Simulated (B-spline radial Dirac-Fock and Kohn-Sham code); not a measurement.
These are calculated numbers from a radial B-spline solver; the model is Dirac-Fock orbitals of the configuration average with a finite nucleus.

**Question.** This computed X-ray form factor belongs to an atom or ion in its tabulated ground configuration. Which?

```tsv
sin θ/λ (Å⁻¹)	f₀
0.1	98.681
0.2	89.277
0.3	79.725
0.8	47.721
1	40.993
1.8	24.714
4	10.871
5	8.223
6	6.349
```

**Answer.** Rf, with 104 electrons in [Rn] 5f14 6d2 7s2. f₀ tends to the number of electrons as s goes to zero, which the first rows give only roughly, and the rate of fall reflects the nuclear charge, 104.

**Question.** This computed X-ray form factor belongs to an atom or ion in its tabulated ground configuration. Which?

```
sin θ/λ (Å⁻¹)      f₀
         0.25  64.317
         0.35  58.630
         0.45  52.827
          0.9  33.643
          2.5  12.885
            3  10.672
          3.5   8.687
            4   7.133
            6   4.508
```

**Answer.** Bi¹¹⁺, with 72 electrons in [Xe] 4f14 5d4. f₀ tends to the number of electrons as s goes to zero, which the first rows give only roughly, and the rate of fall reflects the nuclear charge, 83.

**Question.** This computed X-ray form factor belongs to an atom or ion in its tabulated ground configuration. Which?

```
sin θ/λ (Å⁻¹)      f₀
         0.13  15.972
         0.15  15.963
         0.23  15.913
         0.48  15.626
          0.7  15.223
         1.24  13.770
         1.49  12.956
          1.8  11.903
         2.18  10.637
```

**Answer.** Tl⁶⁵⁺, with 16 electrons in [Ne] 3s2 3p4. f₀ tends to the number of electrons as s goes to zero, which the first rows give only roughly, and the rate of fall reflects the nuclear charge, 81.
